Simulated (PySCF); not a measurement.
**Level dependence for `Nc1cccc(I)c1`, C6H6IN**

Cartesian coordinates in Å; atom numbers follow the order of the lines, from 1:
```xyz
14

N    -2.2624   -0.5952   -0.1342
C    -0.9424   -0.2095   -0.0646
C    -0.5588    1.1139   -0.3454
C     0.7806    1.4806   -0.3169
C     1.7809    0.5571   -0.0119
C     1.3933   -0.7526    0.2650
I     2.8662   -2.1849    0.7289
C     0.0598   -1.1466    0.2451
H    -2.9575    0.1352   -0.0605
H    -2.5174   -1.4506    0.3403
H    -1.3243    1.8545   -0.5901
H     1.0572    2.5149   -0.5363
H     2.8303    0.8512    0.0094
H    -0.2150   -2.1804    0.4650
```

Two-component X2C with spin–orbit coupling, PySCF, PBE0-D3(BJ)/def2-SVP geometry. At PBE0/pcSseg-1 (x2c-TZVPall-2c with free s on I), spin–orbit X2C: σ(I, atom 7), ppm = 4687; σ(C6), ppm = 84.8; Vzz(I, atom 7), au = 12.027.

**Question.** How do these values move with PBE/pcJ-1 (dyall-v2z on I), spin–orbit X2C; B3LYP/pcJ-1 (dyall-v2z on I), spin–orbit X2C; BHandHLYP/pcJ-1 (dyall-v2z on I), spin–orbit X2C; KT2/pcJ-1 (dyall-v2z on I), spin–orbit X2C; PBE0/pcJ-1 (dyall-v2z on I), spin–orbit X2C?

**Answer.** 
| level | σ(I, atom 7), ppm | σ(C6), ppm | Vzz(I, atom 7), au | basis functions |
| --- | --- | --- | --- | --- |
| PBE/pcJ-1 (dyall-v2z on I), spin–orbit X2C | 4534 | 78.6 | 11.748 | 370 |
| B3LYP/pcJ-1 (dyall-v2z on I), spin–orbit X2C | 4604 | 77.8 | 12.171 | 370 |
| BHandHLYP/pcJ-1 (dyall-v2z on I), spin–orbit X2C | 4809 | 84.6 | 12.478 | 370 |
| KT2/pcJ-1 (dyall-v2z on I), spin–orbit X2C | 4629 | 93.9 | 11.427 | 370 |
| PBE0/pcJ-1 (dyall-v2z on I), spin–orbit X2C | 4717 | 83.4 | 12.060 | 370 |

σ(I, atom 7), ppm: from 4534 (PBE/pcJ-1 (dyall-v2z on I), spin–orbit X2C) to 4809 (BHandHLYP/pcJ-1 (dyall-v2z on I), spin–orbit X2C). σ(C6), ppm: from 77.8 (B3LYP/pcJ-1 (dyall-v2z on I), spin–orbit X2C) to 93.9 (KT2/pcJ-1 (dyall-v2z on I), spin–orbit X2C). Vzz(I, atom 7), au: from 11.427 (KT2/pcJ-1 (dyall-v2z on I), spin–orbit X2C) to 12.478 (BHandHLYP/pcJ-1 (dyall-v2z on I), spin–orbit X2C).

Run times: 6 timed runs behind this (inputs of 14 atoms) needed 1.9 to 5.8 min of wall time each (median 4.5 min), on one thread of various AMD EPYC, Arm Neoverse and Intel Xeon processors. Among them: PBE/pcJ-1 I:dyall-v2z NMR shielding, 1.9 min; KT2/pcJ-1 I:dyall-v2z NMR shielding, 2.1 min; B3LYP/pcJ-1 I:dyall-v2z NMR shielding, 5.2 min; PBE0/pcJ-1 I:dyall-v2z NMR shielding, 5.2 min; BHandHLYP/pcJ-1 I:dyall-v2z NMR shielding, 5.8 min. The times give a sense of scale, and aren't a controlled comparison. The hosts were shared with other jobs.
